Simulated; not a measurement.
The numbers below are computed, except where a source is named.
All-electron atom: the gold ion Au+ in [Xe] 4f14 5d9.5 5f0.5 (fractional occupations, a model configuration).

Code: a radial shooting solver on a logarithmic mesh with Libxc functionals. Model: Dirac Kohn-Sham, PBEsol, spin-unpolarised, spherical densities, finite nucleus; open shells fill j = l - 1/2 first; Fermi nuclear charge, rms radius 5.4371 fm.

Energy parts (eV):
total: -518047.37
kinetic: 594678.32
electron-nucleus: -1303615.94
Hartree: 200678.47
exchange-correlation: -9788.22

Orbitals (lengths in bohr, moments of r in powers of bohr; <r^-3> diverges for s and p1/2; r(max) is where P^2 peaks):
orbital  occ.  eigenvalue (eV)   r(max)    <r^-3>
1s1/2       2        -80594.70  0.01042         -
2s1/2       2        -14221.04  0.06041         -
2p1/2       2        -13643.31  0.04447         -
2p3/2       4        -11808.84  0.05184     20500
3s1/2       2        -3366.217   0.1700         -
3p1/2       2        -3105.248   0.1586         -
3p3/2       4        -2700.494   0.1736      4765
3d3/2       4        -2265.096   0.1352     832.4
3d5/2       6        -2178.066   0.1393     690.4
4s1/2       2        -740.6511   0.3833         -
4p1/2       2        -629.1822   0.3814         -
4p3/2       4        -532.0241   0.4124      1147
4d3/2       4        -349.1426   0.4052     179.6
4d5/2       6        -331.0454   0.4148     145.6
5s1/2       2        -121.4545   0.8489         -
4f5/2       6         -96.4495   0.3731     30.27
4f7/2       8         -92.6371   0.3777     28.76
5p1/2       2         -85.2467   0.8969         -
5p3/2       4         -68.6858   0.9774     191.4
5d3/2       4         -20.7250    1.188     16.87
5d5/2     5.5         -19.0851    1.227     13.12
5f5/2     0.5          -2.0118    9.967  0.002569
5f7/2       0          -2.0117    9.968  0.002562

The highest occupied level is 5f5/2 at -2.012 eV. The density falls to 0.001 e/bohr^3 at r = 3.64 bohr. The electron density at the nucleus is 2.14e+06 e/bohr^3. Summed over all electrons, <r^2> = 106.5 bohr^2, which gives a Langevin (diamagnetic) susceptibility term of -84.3 x 10^-6 cm^3/mol.

Cost: the calculation behind this took 0.26 s of wall time on one thread (processor not recorded).
